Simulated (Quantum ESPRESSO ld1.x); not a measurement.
Dy IV, configuration [Xe] 4f9 (the NIST ground configuration). All-electron calculation, non-relativistic Kohn-Sham, LDA (Slater exchange, VWN5 correlation), spin-unpolarised, spherical densities, point nucleus; relativity is left out, which matters for an element this heavy. Program: ld1.x of Quantum ESPRESSO 7.5.

X-ray form factor f0, the Fourier transform of the density (f0(0) = 63):

| sin(theta)/lambda (1/angstrom) | f0 (electrons) |
|---|---|
| 0.05 | 62.363 |
| 0.1 | 60.556 |
| 0.15 | 57.858 |
| 0.2 | 54.629 |
| 0.25 | 51.209 |
| 0.3 | 47.852 |
| 0.4 | 41.832 |
| 0.5 | 36.859 |
| 0.6 | 32.697 |
| 0.8 | 26.067 |
| 1 | 21.351 |
| 1.25 | 17.625 |
| 1.5 | 15.271 |
| 2 | 11.680 |

The run behind this needed 0.59 s on one thread (processor not recorded).
